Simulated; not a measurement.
# Nudged elastic band run: CH10O2Si

input.yaml

```yaml
crystal:
  periodic: [false, false, false]
  atoms:
    - { symbol: Si, position_ang: [-0.377461, -0.714506, -1.200265] }
    - { symbol: H, position_ang: [0.489898, -1.302144, -0.128488] }
    - { symbol: H, position_ang: [-0.336929, -1.694569, -2.331418] }
    - { symbol: H, position_ang: [-1.782062, -0.677588, -0.701224] }
    - { symbol: C, position_ang: [0.256435, 0.966167, -1.746603] }
    - { symbol: H, position_ang: [-0.166827, 0.509944, 1.924524] }
    - { symbol: O, position_ang: [-0.573034, 1.201605, 1.364207] }
    - { symbol: H, position_ang: [1.627495, -0.771771, 2.549312] }
    - { symbol: O, position_ang: [0.68438, -0.992546, 2.569812] }
    - { symbol: H, position_ang: [1.293744, 0.897233, -2.111187] }
    - { symbol: H, position_ang: [0.215351, 1.645267, -0.882882] }
    - { symbol: H, position_ang: [-0.365559, 1.37351, -2.559812] }
    - { symbol: H, position_ang: [-1.521642, 1.073196, 1.493041] }
    - { symbol: H, position_ang: [0.556315, -1.513996, 1.761083] }
magnetization:
  spin_polarized: true
basis:
  gaussian: { orbitals: def2-SVP }
hamiltonian:
  xc: b3lyp
  dispersion: d4
neb:
  order_check: false
  images: 5
  f_tol: 0.05
  max_iterations: 60
  final_atoms:
    - { symbol: Si, position_ang: [-1.18640241, 0.07647048, -0.73172599] }
    - { symbol: H, position_ang: [2.21352866, -2.3173578, 0.05493673] }
    - { symbol: H, position_ang: [-1.0046605, -1.40646666, -0.71567922] }
    - { symbol: H, position_ang: [-2.36198665, 0.38094077, -1.60715398] }
    - { symbol: C, position_ang: [0.35601721, 0.95930866, -1.28964283] }
    - { symbol: H, position_ang: [0.09586502, 0.36127227, 1.74493826] }
    - { symbol: O, position_ang: [-1.52221811, 0.63842101, 0.83258434] }
    - { symbol: H, position_ang: [1.96047177, -1.71879829, 0.45371961] }
    - { symbol: O, position_ang: [0.98976309, -0.00214194, 1.88839202] }
    - { symbol: H, position_ang: [1.14820736, 0.80548729, -0.5399598] }
    - { symbol: H, position_ang: [0.17327776, 2.04060538, -1.39696319] }
    - { symbol: H, position_ang: [0.70483089, 0.56458979, -2.25808183] }
    - { symbol: H, position_ang: [-2.39463307, 0.44172429, 1.19450245] }
    - { symbol: H, position_ang: [0.82804299, -0.82425325, 2.37023342] }
  initial_path:
    images:
      - { positions_ang: [[-0.377461, -0.714506, -1.200265], [0.489898, -1.302144, -0.128488], [-0.336929, -1.694569, -2.331418], [-1.782062, -0.677588, -0.701224], [0.256435, 0.966167, -1.746603], [-0.166827, 0.509944, 1.924524], [-0.573034, 1.201605, 1.364207], [1.627495, -0.771771, 2.549312], [0.68438, -0.992546, 2.569812], [1.293744, 0.897233, -2.111187], [0.215351, 1.645267, -0.882882], [-0.365559, 1.37351, -2.559812], [-1.521642, 1.073196, 1.493041], [0.556315, -1.513996, 1.761083]] }
      - { positions_ang: [[-0.45272509, -0.53695994, -1.05645446], [0.65250396, -1.09910727, -0.05161368], [-0.48796559, -1.67135425, -1.87137887], [-1.84664391, -0.34818932, -0.83343678], [0.32236842, 0.98156769, -1.76308259], [-0.13754425, 0.31786061, 1.92478694], [-0.72117684, 0.92388515, 1.30217283], [1.48807457, -0.76638798, 2.05104951], [0.78351929, -0.88106778, 2.4841609], [1.35768048, 0.82888804, -2.04073173], [0.29685323, 1.76472091, -1.03963777], [-0.23270498, 1.28327104, -2.63753846], [-1.63348993, 0.72074557, 1.48235578], [0.61135464, -1.51807047, 2.04944838]] }
      - { positions_ang: [[-0.52798919, -0.35941389, -0.91264392], [0.81510991, -0.89607053, 0.02526064], [-0.63900218, -1.6481395, -1.41133974], [-1.91122581, -0.01879064, -0.96564956], [0.38830184, 0.99696838, -1.77956217], [-0.1082615, 0.12577722, 1.92504987], [-0.86931968, 0.6461653, 1.24013866], [1.34865415, -0.76100496, 1.55278703], [0.88265858, -0.76958956, 2.39850981], [1.42161696, 0.76054308, -1.97027647], [0.37835546, 1.88417482, -1.19639355], [-0.09985096, 1.19303207, -2.71526492], [-1.74533785, 0.36829514, 1.47167056], [0.66639427, -1.52214493, 2.33781377]] }
      - { positions_ang: [[-0.60325328, -0.18186783, -0.76883338], [0.97771587, -0.6930338, 0.10213496], [-0.79003877, -1.62492475, -0.95130061], [-1.97580772, 0.31060805, -1.09786235], [0.45423526, 1.01236907, -1.79604176], [-0.07897875, -0.06630617, 1.92531281], [-1.01746252, 0.36844545, 1.17810449], [1.20923372, -0.75562193, 1.05452454], [0.98179787, -0.65811134, 2.31285871], [1.48555344, 0.69219812, -1.8998212], [0.45985768, 2.00362873, -1.35314932], [0.03300305, 1.10279311, -2.79299138], [-1.85718578, 0.01584471, 1.46098534], [0.72143391, -1.5262194, 2.62617915]] }
      - { positions_ang: [[-0.79763632, -0.09575506, -0.75646425], [1.38965347, -1.23447514, 0.08640222], [-0.86157934, -1.55210539, -0.87276014], [-2.10453403, 0.33405229, -1.26762622], [0.42149591, 0.99468227, -1.62724211], [-0.02069749, 0.07621998, 1.86518796], [-1.18571438, 0.4584373, 1.06293111], [1.4596464, -1.07668072, 0.85425623], [0.98445295, -0.43945487, 2.17136981], [1.37310475, 0.72996117, -1.44653407], [0.36433104, 2.01595428, -1.36775395], [0.25694567, 0.923392, -2.6146882], [-2.03633488, 0.15780457, 1.37215771], [0.75697027, -1.29223068, 2.54086391]] }
      - { positions_ang: [[-0.99201936, -0.00964229, -0.74409512], [1.80159106, -1.77591647, 0.07066948], [-0.93311992, -1.47928602, -0.79421968], [-2.23326034, 0.35749653, -1.4373901], [0.38875656, 0.97699547, -1.45844247], [0.03758376, 0.21874613, 1.80506311], [-1.35396624, 0.54842915, 0.94775772], [1.71005909, -1.39773951, 0.65398792], [0.98710802, -0.2207984, 2.02988091], [1.26065606, 0.76772423, -0.99324693], [0.2688044, 2.02827983, -1.38235857], [0.48088828, 0.7439909, -2.43638501], [-2.21548398, 0.29976443, 1.28333008], [0.79250663, -1.05824197, 2.45554866]] }
      - { positions_ang: [[-1.18640241, 0.07647048, -0.73172599], [2.21352866, -2.3173578, 0.05493673], [-1.0046605, -1.40646666, -0.71567922], [-2.36198665, 0.38094077, -1.60715398], [0.35601721, 0.95930866, -1.28964283], [0.09586502, 0.36127227, 1.74493826], [-1.52221811, 0.63842101, 0.83258434], [1.96047177, -1.71879829, 0.45371961], [0.98976309, -0.00214194, 1.88839202], [1.14820736, 0.80548729, -0.5399598], [0.17327776, 2.04060538, -1.39696319], [0.70483089, 0.56458979, -2.25808183], [-2.39463307, 0.44172429, 1.19450245], [0.82804299, -0.82425325, 2.37023342]] }
```

Run as:

```bash
$ dft run input.yaml --threads 4 --pin off --max-ram 5120MiB --backend cpu --events-out ev --progress --plain --runs-dir out
```

Output, in part (warnings, iteration lines, the closing report on the highest movable image, with atoms numbered from 0):

```
NEB end point (image 0): max|allowed force component| = 2.788e-2 eV/Å (the criterion of neb.relax_end_points is 1.000e-2)
NEB end point (image 6): max|allowed force component| = 2.210e-2 eV/Å (the criterion of neb.relax_end_points is 1.000e-2)
NEB iter   1: max|band force component| = 1.780e1 eV/Å  barrier→ = 3.2724 eV  barrier← = 3.7494 eV  Δτ_max = 0.2000 Å  (185 SCF iters)
NEB iter   2: max|band force component| = 2.549e0 eV/Å  barrier→ = 1.5345 eV  barrier← = 2.0115 eV  Δτ_max = 0.2000 Å  (148 SCF iters)
NEB iter   3: max|band force component| = 2.339e0 eV/Å  barrier→ = 1.3950 eV  barrier← = 1.8721 eV  Δτ_max = 0.2000 Å  (147 SCF iters)
NEB iter   4: max|band force component| = 2.658e0 eV/Å  barrier→ = 1.2855 eV  barrier← = 1.7626 eV  Δτ_max = 0.1017 Å  (144 SCF iters)
NEB iter   5: max|band force component| = 1.098e0 eV/Å  barrier→ = 1.1615 eV  barrier← = 1.6385 eV  Δτ_max = 0.1985 Å  (140 SCF iters)
NEB iter   6: max|band force component| = 1.265e0 eV/Å  barrier→ = 0.8398 eV  barrier← = 1.3169 eV  Δτ_max = 0.0994 Å  (132 SCF iters)
NEB iter   7: max|band force component| = 1.147e0 eV/Å  barrier→ = 0.6493 eV  barrier← = 1.1263 eV  Δτ_max = 0.0994 Å  (135 SCF iters)
NEB iter   8: max|band force component| = 9.627e-1 eV/Å  barrier→ = 0.6084 eV  barrier← = 1.0854 eV  Δτ_max = 0.1005 Å  (131 SCF iters)
NEB iter   9: max|band force component| = 7.650e-1 eV/Å  barrier→ = 0.5543 eV  barrier← = 1.0313 eV  Δτ_max = 0.1002 Å  (136 SCF iters)
NEB iter  10: max|band force component| = 4.006e-1 eV/Å  barrier→ = 0.4813 eV  barrier← = 0.9583 eV  CI = image 2  Δτ_max = 0.1955 Å  (131 SCF iters)
NEB iter  11: max|band force component| = 1.144e0 eV/Å  barrier→ = 0.7677 eV  barrier← = 1.2447 eV  CI = image 2  Δτ_max = 0.1024 Å  (136 SCF iters)
NEB iter  12: max|band force component| = 1.074e0 eV/Å  barrier→ = 0.8773 eV  barrier← = 1.3543 eV  CI = image 2  Δτ_max = 0.2000 Å  (133 SCF iters)
NEB iter  13: max|band force component| = 1.196e0 eV/Å  barrier→ = 1.2857 eV  barrier← = 1.7627 eV  CI = image 2  Δτ_max = 0.1938 Å  (141 SCF iters)
NEB iter  14: max|band force component| = 1.135e0 eV/Å  barrier→ = 1.3199 eV  barrier← = 1.7969 eV  CI = image 2  Δτ_max = 0.1889 Å  (136 SCF iters)
NEB iter  15: max|band force component| = 8.013e-1 eV/Å  barrier→ = 1.3752 eV  barrier← = 1.8522 eV  CI = image 2  Δτ_max = 0.1969 Å  (136 SCF iters)
NEB iter  16: max|band force component| = 5.893e-1 eV/Å  barrier→ = 1.3828 eV  barrier← = 1.8598 eV  CI = image 2  Δτ_max = 0.0933 Å  (134 SCF iters)
NEB iter  17: max|band force component| = 3.316e-1 eV/Å  barrier→ = 1.3513 eV  barrier← = 1.8283 eV  CI = image 2  Δτ_max = 0.0710 Å  (130 SCF iters)
NEB iter  18: max|band force component| = 4.137e-1 eV/Å  barrier→ = 1.3276 eV  barrier← = 1.8047 eV  CI = image 2  Δτ_max = 0.0360 Å  (130 SCF iters)
NEB iter  19: max|band force component| = 4.702e-1 eV/Å  barrier→ = 1.3237 eV  barrier← = 1.8007 eV  CI = image 2  Δτ_max = 0.0360 Å  (130 SCF iters)
NEB iter  20: max|band force component| = 4.189e-1 eV/Å  barrier→ = 1.3213 eV  barrier← = 1.7983 eV  CI = image 2  Δτ_max = 0.0489 Å  (130 SCF iters)
NEB iter  21: max|band force component| = 2.936e-1 eV/Å  barrier→ = 1.3151 eV  barrier← = 1.7921 eV  CI = image 2  Δτ_max = 0.0348 Å  (127 SCF iters)
NEB iter  22: max|band force component| = 1.861e-1 eV/Å  barrier→ = 1.3123 eV  barrier← = 1.7893 eV  CI = image 2  Δτ_max = 0.0351 Å  (126 SCF iters)
NEB iter  23: max|band force component| = 1.006e-1 eV/Å  barrier→ = 1.3116 eV  barrier← = 1.7886 eV  CI = image 2  Δτ_max = 0.0358 Å  (126 SCF iters)
NEB iter  24: max|band force component| = 6.164e-2 eV/Å  barrier→ = 1.3106 eV  barrier← = 1.7876 eV  CI = image 2  Δτ_max = 0.0232 Å  (126 SCF iters)
NEB iter  25: max|band force component| = 5.318e-2 eV/Å  barrier→ = 1.3102 eV  barrier← = 1.7872 eV  CI = image 2  Δτ_max = 0.0139 Å  (124 SCF iters)
NEB iter  26: max|band force component| = 5.539e-2 eV/Å  barrier→ = 1.3095 eV  barrier← = 1.7866 eV  CI = image 2  Δτ_max = 0.0069 Å  (117 SCF iters)
NEB iter  27: max|band force component| = 4.574e-2 eV/Å  barrier→ = 1.3095 eV  barrier← = 1.7865 eV  CI = image 2  Δτ_max = 0.0138 Å  (116 SCF iters)
NEB iter  28: max|band force component| = 3.172e-2 eV/Å  barrier→ = 1.3095 eV  barrier← = 1.7865 eV  CI = image 2  Δτ_max = 0.0000 Å  (165 SCF iters)
Total energy: -13165.20717770 eV, -483.8124400824 hartree
Atom 0 at    -0.556903    -0.234840    -0.682024 Å, force     0.011988    -0.021131    -0.020554 eV/Å
Atom 1 at     0.944774    -0.713582     0.068197 Å, force     0.004079    -0.005702    -0.003797 eV/Å
Atom 2 at    -0.674969    -1.642464    -1.181201 Å, force    -0.000412     0.004297    -0.004897 eV/Å
Atom 3 at    -1.986722     0.251662    -0.971446 Å, force     0.000308    -0.001037     0.000527 eV/Å
Atom 4 at     0.411429     0.992715    -1.749848 Å, force     0.002038     0.013159     0.019255 eV/Å
Atom 5 at    -0.115343    -0.192751     1.922214 Å, force    -0.025716     0.003903    -0.017607 eV/Å
Atom 6 at    -0.951201     0.081739     1.080033 Å, force    -0.011214     0.010737     0.004764 eV/Å
Atom 7 at     1.174796    -0.699387     1.223342 Å, force    -0.013297     0.008365     0.013748 eV/Å
Atom 8 at     0.944912    -0.578018     2.297161 Å, force     0.033908    -0.006305    -0.009788 eV/Å
Atom 9 at     1.405988     0.611493    -2.027621 Å, force    -0.000067    -0.002624    -0.000595 eV/Å
Atom 10 at     0.559591     1.926381    -1.179077 Å, force    -0.001020    -0.006867    -0.003400 eV/Å
Atom 11 at    -0.158284     1.249176    -2.658127 Å, force    -0.000648    -0.001558    -0.001351 eV/Å
Atom 12 at    -1.840250     0.432200     1.230005 Å, force     0.004831     0.001388     0.020366 eV/Å
Atom 13 at     0.842286    -1.484521     2.628492 Å, force    -0.004781     0.003375     0.003329 eV/Å
Dipole moment:    -0.091893    -0.134626     0.678772 e Å
```

The forces met the threshold. The band force fell under the threshold earlier too, but the program's further tests of the path sent the band on. Neighbouring images differ by up to 1.6 eV, so the band resolves the path poorly. A vibrational analysis at the climbing image gives one clearly imaginary mode, 1185i cm⁻¹: a first-order saddle point. The orbitals stay closed-shell, which can raise the energy where a bond breaks towards radicals; this wasn't checked here.

Final band (atoms are numbered from 1 in the order of the input):

```json
{"image": "0", "path coordinate (Å)": "0.00", "energy (kJ/mol)": "0.0", "Si1–H2 (Å)": "1.50", "H6–O7 (Å)": "0.98", "H8–O9 (Å)": "0.97"}
{"image": "1", "path coordinate (Å)": "1.87", "energy (kJ/mol)": "12.1", "Si1–H2 (Å)": "1.49", "H6–O7 (Å)": "0.98", "H8–O9 (Å)": "0.97"}
{"image": "2", "path coordinate (Å)": "3.74", "energy (kJ/mol)": "126.4", "Si1–H2 (Å)": "1.75", "H6–O7 (Å)": "1.22", "H8–O9 (Å)": "1.10"}
{"image": "3", "path coordinate (Å)": "5.01", "energy (kJ/mol)": "-26.4", "Si1–H2 (Å)": "2.75", "H6–O7 (Å)": "1.78", "H8–O9 (Å)": "2.07"}
{"image": "4", "path coordinate (Å)": "6.29", "energy (kJ/mol)": "-40.4", "Si1–H2 (Å)": "3.57", "H6–O7 (Å)": "1.85", "H8–O9 (Å)": "2.27"}
{"image": "5", "path coordinate (Å)": "7.56", "energy (kJ/mol)": "-44.1", "Si1–H2 (Å)": "4.09", "H6–O7 (Å)": "1.86", "H8–O9 (Å)": "2.29"}
{"image": "6", "path coordinate (Å)": "8.84", "energy (kJ/mol)": "-46.0", "Si1–H2 (Å)": "4.23", "H6–O7 (Å)": "1.88", "H8–O9 (Å)": "2.44"}
```

Time of the run: 7.6 min on 4 threads of Arm Neoverse N1, on a shared host, peak memory 0.34 GiB.
